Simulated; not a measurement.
A set of 12 reactions (β-hydride elimination), with CCSD(T)/CBS values in kJ/mol:

```tsv
reaction	ΔE
`C[CH2][Mg][Br]` → `[MgH][Br]` + `C=C`	120.1
`CC(C)BN` → `BN` + `C=CC`	127.2
`C[CH](C)[Al]([OH])[OH]` → `[OH][AlH][OH]` + `C=CC`	114.4
`CC(C)[Si](Cl)(Cl)Cl` → `Cl[SiH](Cl)Cl` + `C=CC`	148.0
`CO[Si](F)(Cl)Cl` → `F[SiH](Cl)Cl` + `C=O`	220.8
`C[CH2][InH][NH2]` → `[NH2][InH2]` + `C=C`	121.5
`CN[SiH2]N` → `N[SiH3]` + `C=N`	188.0
`C[CH2][Mg][NH2]` → `[NH2][MgH]` + `C=C`	116.1
`CO[SiH](N)[SiH3]` → `N[SiH2][SiH3]` + `C=O`	214.3
`B[SiH](F)CC` → `B[SiH2]F` + `C=C`	143.1
`COB(C)O` → `CBO` + `C=O`	241.1
`CO[Si](F)(Cl)SC` → `CS[SiH](F)Cl` + `C=O`	219.4
```

Program: an electronic-structure code. Geometries: PBE0-D4/def2-TZVP. ΔE: electronic, gas phase. CCSD(T)/CBS is the MP2 limit (def2-TZVPP, def2-QZVPP) plus CCSD(T) − MP2 in def2-TZVPP, frozen cores. This one scheme is used for every species. Functionals use def2-TZVPP. B3LYP here is the variant with VWN-RPA as its local correlation; programs differ in this. Elements past krypton have def2 core potentials. For Br, In, Mg outer-core shells are correlated without core-valence functions, which leaves a few kJ/mol of doubt a bond. Scalar relativity is left out up to krypton. Each species was taken in one conformer, which may not be the lowest.

Give the mean, mean absolute and largest difference (level minus CCSD(T)/CBS, kJ/mol) for: PBE-D4, r2SCAN-D4, PBE0-D4, B3LYP-D4, r2SCAN, B3LYP, MP2/def2-TZVPP, SCS-MP2/def2-TZVPP, CCSD/def2-TZVPP, HF/def2-QZVPP, MP2/def2-QZVPP, SCS-MP2/def2-QZVPP, HF/CBS(def2), MP2/CBS(def2). (Best estimate.)

The calculation gave: 
| level | mean | mean absolute | largest |
| --- | --- | --- | --- |
| PBE-D4 | 0.4 | 5.9 | -10.6 |
| r2SCAN-D4 | 5.6 | 5.6 | 11.2 |
| PBE0-D4 | 11.2 | 11.2 | 19.2 |
| B3LYP-D4 | -8.5 | 8.5 | -12.8 |
| r2SCAN | 2.9 | 3.1 | 8.5 |
| B3LYP | -23.6 | 23.6 | -37.8 |
| MP2/def2-TZVPP | 7.4 | 7.4 | 14.3 |
| SCS-MP2/def2-TZVPP | -6.2 | 6.2 | -10.4 |
| CCSD/def2-TZVPP | -5.6 | 5.6 | -7.9 |
| HF/def2-QZVPP | -32.4 | 32.4 | -49.1 |
| MP2/def2-QZVPP | 9.9 | 9.9 | 14.3 |
| SCS-MP2/def2-QZVPP | -3.9 | 3.9 | -8.1 |
| HF/CBS(def2) | -32.4 | 32.4 | -49.4 |
| MP2/CBS(def2) | 12.0 | 12.0 | 16.3 |

The largest T1 diagnostic in the set is 0.016, for `[NH2][InH2]` (customary mark 0.02).

CCSD(T)/CBS is a level of theory with its own doubt, and the functionals carry their triple-zeta basis error, so these figures describe this set and don't rank the functionals.

Wall times of runs on species here (3 to 15 atoms): PBE-D4/def2-TZVPP single point (28 runs), 0.4 to 16 s each on 2 to 4 threads, plus one NVIDIA H100 GPU for 4 of the runs; B3LYP-D4/def2-TZVPP single point (28 runs), 0.5 to 16 s each on 2 to 4 threads, plus one NVIDIA H100 GPU for 4 of the runs; CCSD(T)/def2-TZVPP single point (28 runs), 1 s to 14 min each on 2 to 4 threads, plus one NVIDIA H100 GPU for 5 of the runs; PBE0-D4/def2-TZVP vibrational analysis (23 runs), 4 s to 3.7 min each on 2 to 4 threads, plus one NVIDIA H100 GPU for one of the runs. They ran on various AMD EPYC, Arm Neoverse and Intel Xeon processors (where recorded). Some hosts and some GPUs were shared with other jobs. The program was a development build.
